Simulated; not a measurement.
Worked example: Si2H3F3 + C2HF2 → Si2H3F2 + C2HF3

Species: Si2H3F3 `F[SiH2][SiH](F)F`, singlet; C2HF2 `[CH]=C(F)F`, doublet; Si2H3F2 `F[SiH][SiH2]F`, doublet; C2HF3 `FC=C(F)F`, singlet. A radical takes F: the energy is the difference in strength between the Si–F bond broken and the C–F bond made.

Shapes, held fixed at every level: PBE0-D4/def2-TZVP. Flexible molecules stand in one conformer, not always the lowest. Programs: an electronic-structure code. Electronic energies: no zero-point or thermal term.

At B2PLYP/def2-TZVPP; 1 Eh = 2625.50 kJ/mol:

| species | energy (Eh) |
| --- | --- |
| Si2H3F3 | -880.267114 |
| C2HF2 | -276.319455 |
| Si2H3F2 | -780.303354 |
| C2HF3 | -376.230562 |

Question: Work out ΔE of the reaction at this level.

Answer: 
1. Products less reactants: (-780.303354) + (-376.230562) − [(-880.267114) + (-276.319455)] = 0.052653 Eh = +138.2 kJ/mol.

Other levels give +108.8 (PBE-D4/def2-TZVPP) to +177.3 kJ/mol (HF/def2-TZVPP). No measured value is set beside it here. Spin contamination: C2HF2 (⟨S²⟩ up to 0.90). Open shells run unrestricted.

Timing: 31 timed runs behind this (inputs of 5 to 8 atoms) took 0.8 s to 1.7 min of wall time each (median 3.2 s), on 2 to 4 threads of AMD EPYC 9R45 or Arm Neoverse V2 (where recorded). Some hosts were shared, so the times are rough. The program was a development build.
